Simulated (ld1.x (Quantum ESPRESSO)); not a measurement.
## plutonium: TM pseudisation with PBE, scalar-relativistic reference atom.

ld1.x (Quantum ESPRESSO) 7.5 input, shortened:

```
&input
   title='Pu', zed=94., rel=1, dft='PBE', iswitch=3,
   config='[Rn] 5f6 6d0 7s0 7p0'
 /
 &inputp
   pseudotype=2, tm=.true., lloc=2,
   nlcc=.true., rcore=0.95
 /
4
6S  1  0   2.00   0.00  1.35  1.35  0.0
6P  2  1   6.00   0.00  2.60  2.60  0.0
5F  4  3   6.00   0.00  1.15  1.15  0.0
6D  3  2   0.00   0.00  4.00  4.00  0.0
 &test
   configts(1)='5f6 6s2 6p6 6d0 7s0 7p0'
 /
```

All-electron outer shells of the reference configuration (PBE, scalar-relativistic, ld1.x):

```csv
shell,level (eV),outermost node (bohr),outermost maximum (bohr)
5p,-236.20,0.39,0.67
5d,-119.20,0.41,0.76
6s,-62.41,0.75,1.29
6p,-35.74,0.85,1.56
5f,-15.21,0.42,0.99
7s,-14.60,1.68,3.18
6d,-13.14,1.03,2.27
7p,-9.71,2.11,4.08
```

(1) Estimate the cutoffs (Ry, on a coarse ladder) from which the occupation-weighted sum of valence levels, in a spherical-Bessel basis at the reference potential, stays within 10 and 1 mRy of its value at 400 Ry.

(2) Does the potential have ghost states?

(3) Which valence shell sets the plane-wave cutoff?

Results:

(1) 160 Ry and 180 Ry.

(2) No extra level below or beside the all-electron valence levels (s, p, f, d tested).

(3) 5f: its level needs 160 Ry to come within 1 mRy, against 100 Ry for 6s.

Its largest configuration-test error is +2663 meV (5f5 6s2 6p6 6d0 7s2 7p0), which is poor. 1 of 7 tests not solved or not reliable. Not counted: 5f5 6s2 6p6 6d1 7s1 7p0 (solver errors, printed error +1.3 eV).

The calculation behind this took 4.2 s of wall time on one thread (processor not recorded).
